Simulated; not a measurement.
Two isomers of C3H7BO: A = `BC(C)C=O`, B = `BCC1CO1`.

Gas-phase electronic energies from the program, PBE0-D4/def2-TZVP geometries. CBS: MP2 limit from def2 TZ/QZ plus the TZ coupled-cluster correction, frozen cores. DFT in def2-TZVPP. B3LYP here is the variant with VWN-RPA as its local correlation; programs differ in this. Each species was taken in one conformer, which may not be the lowest.

**Question.** Which isomer does CCSD(T)/CBS put lower? Give the gap. (Estimate.)

**Answer.** The calculation gave: A, by 90.8 kJ/mol.

**Question.** Give E(B) − E(A) in kJ/mol with HF/def2-TZVPP, B3LYP-D4, PBE0-D4, B3LYP, PBE-D4, B2PLYP, r2SCAN-D4. (Estimate.)

**Answer.** Computed: HF/def2-TZVPP 74.0, B3LYP-D4 94.2, PBE0-D4 91.5, B3LYP 90.8, PBE-D4 99.0, B2PLYP 93.4, r2SCAN-D4 95.8. None reverses the order clearly.

Largest T1 diagnostic: 0.014.

The D4 term adds +3.3 kJ/mol with B3LYP and +1.6 kJ/mol with PBE0; it sums over pairs of atoms, weighted by their polarisabilities, and B3LYP, whose exchange is more repulsive, gets the larger term. From PBE to PBE0 (25 % exact exchange), in def2-TZVPP and without D4, E(B) − E(A) moves by −7.1 kJ/mol.

Wall-clock times of runs on species here (12 atoms): PBE-D4/def2-TZVPP single point (2 runs), 2.5 s each; CCSD(T)/def2-TZVPP single point (2 runs), 2.5 min each. They ran on 4 threads of Arm Neoverse V1. The hosts were shared, so the times are rough. The program was a development build.
